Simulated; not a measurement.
The numbers below are computed, except where a source is named.
The krypton ion Kr3+, configuration [Ar] 3d10 4s2 4p3.

Code: a radial shooting solver on a logarithmic mesh with Libxc functionals. Model: scalar-relativistic Kohn-Sham, PBE, spin-unpolarised, spherical densities, point nucleus.

Energy parts (eV):
total: -75850.447
kinetic: 77589.907
electron-nucleus: -181645.758
Hartree: 30796.889
exchange-correlation: -2591.485

Orbitals (lengths in bohr, moments of r in powers of bohr; <r^-3> diverges for s and p1/2):
| orbital | occ. | eigenvalue (eV) | <r^-3> | <r^4> | <1/r> |
|---|---|---|---|---|---|
| 1s | 2 | -14200.08 | - | 0.00001386 | 36.76 |
| 2s | 2 | -1905.364 | - | 0.002723 | 8.165 |
| 2p | 6 | -1689.428 | 1495 | 0.001969 | 7.984 |
| 3s | 2 | -304.4022 | - | 0.1647 | 2.701 |
| 3p | 6 | -235.6075 | 222.2 | 0.1954 | 2.549 |
| 3d | 10 | -121.7455 | 27.04 | 0.2982 | 2.277 |
| 4s | 2 | -59.1033 | - | 8.903 | 0.9106 |
| 4p | 3 | -43.3228 | 25.12 | 15.45 | 0.7915 |
| 4d | 0 | -22.2165 | 1.781 | 64.81 | 0.5531 |
| 5s | 0 | -20.2994 | - | 223.4 | 0.3925 |

The highest occupied level is 4p at -43.323 eV. Summed over all electrons, <r^2> = 21.04 bohr^2, which gives a Langevin (diamagnetic) susceptibility term of -16.7 x 10^-6 cm^3/mol.

Time and hardware: the run behind this took 0.14 s of wall time on one thread (processor not recorded).
